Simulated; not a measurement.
Two isomers of C2H7BO: A = `BCCO`, B = `CBCO`.

Program: an electronic-structure code. Geometries: PBE0-D4/def2-TZVP. ΔE: electronic, gas phase. CCSD(T)/CBS adds triple-zeta CCSD(T) − MP2 to the extrapolated MP2 energy (def2 sets, frozen cores). DFT in def2-TZVPP. B3LYP here is the variant with VWN-RPA as its local correlation; programs differ in this. One conformer a species, not always the lowest.

Problem. Which is lower in electronic energy at CCSD(T)/CBS, and by how much? (Estimate.)

Solution. Computed: B, by 40.2 kJ/mol.

Problem. Give E(B) − E(A) in kJ/mol with PBE-D4, B3LYP, CCSD/def2-TZVPP, r2SCAN-D4, MP2/def2-TZVPP, PBE0-D4, LDA (SPW92). (An estimate is asked.)

Solution. Computed: PBE-D4 -48.4, B3LYP -45.0, CCSD/def2-TZVPP -38.2, r2SCAN-D4 -47.4, MP2/def2-TZVPP -38.5, PBE0-D4 -45.6, LDA (SPW92) -51.2. None reverses the order clearly.

Problem. Does the order hold for the free energy at 298.15 K (harmonic terms from PBE0-D4)? (Estimate.)

Solution. Computed: Yes: G(B) − G(A) = -44.0 kJ/mol, for one conformer each.

Largest T1 diagnostic: 0.010.

From BLYP to BHLYP (50 % exact exchange), in def2-TZVPP and without D4, E(B) − E(A) moves by +5.5 kJ/mol. At CCSD(T), def2-SVP lies +7.3 kJ/mol from the extrapolated value and def2-TZVPP +1.6 kJ/mol.

Wall-clock times of runs on species here (11 atoms): PBE-D4/def2-TZVPP single point (2 runs), 1.6 to 2.8 s each; PBE0-D4/def2-TZVP vibrational analysis (2 runs), 74 s to 2 min each. They ran on 2 threads of Arm Neoverse V2 or Intel Xeon 6975P-C. The hosts were shared, so the times are rough. The program was a development build.
